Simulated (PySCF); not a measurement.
Excitations are Tamm–Dancoff values on a coarser integration grid. The basis has no diffuse functions, so Rydberg states are missing or too high.

Cartesian coordinates (Å):
SMILES: [GeH2]([SiH2][GeH2][SiH3])[SiH2][GeH2][SiH2][GeH2][SiH2][SiH3]
```xyz
32

Si     7.8352     1.3687    -0.6033
Si     6.0624    -0.1762    -0.6472
Ge     3.9891     0.8913    -0.0885
Si     2.1635    -0.6600    -0.1261
Ge     0.0800     0.3681     0.4622
Si    -1.7256    -1.2072     0.4066
Ge    -3.8072    -0.2298     1.0818
Si    -5.6036    -1.8117     0.9680
Ge    -7.6829    -0.8789     1.7088
Si    -9.4629    -2.4645     1.4780
H      7.5507     2.4861    -1.5715
H      9.1442     0.7250    -0.9776
H      7.9598     1.9519     0.7790
H      5.9405    -0.7875    -2.0200
H      6.3194    -1.2884     0.3378
H      4.0971     1.5301     1.3254
H      3.7113     2.0438    -1.0953
H      2.4490    -1.7821     0.8396
H      2.0509    -1.2556    -1.5065
H     -0.2222     1.5344    -0.5211
H      0.1917     0.9811     1.8872
H     -1.8621    -1.7524    -0.9924
H     -1.4043    -2.3606     1.3228
H     -4.1320     0.9855     0.1673
H     -3.6772     0.3069     2.5357
H     -5.2659    -3.0082     1.8209
H     -5.7495    -2.2872    -0.4553
H     -7.9974     0.3973     0.8780
H     -7.5442    -0.4431     3.1949
H     -9.5953    -2.8611     0.0322
H     -9.1496    -3.6934     2.2887
H    -10.7737    -1.8923     1.9480
```
Charge 0, multiplicity 1.

### Question
What LUMO, HOMO–LUMO gap, HOMO, S1 excitation (TDA) and dipole moment does PBE-D3(BJ)/def2-TZVP // PBE-D3(BJ)/def2-SVP (PySCF) give?

### Answer

```
Item                     Value
-------------------  ---------
LUMO                  -2.03 eV
HOMO–LUMO gap          4.02 eV
HOMO                  -6.05 eV
S1 excitation (TDA)    4.41 eV
dipole moment        0.027 e·Å
```
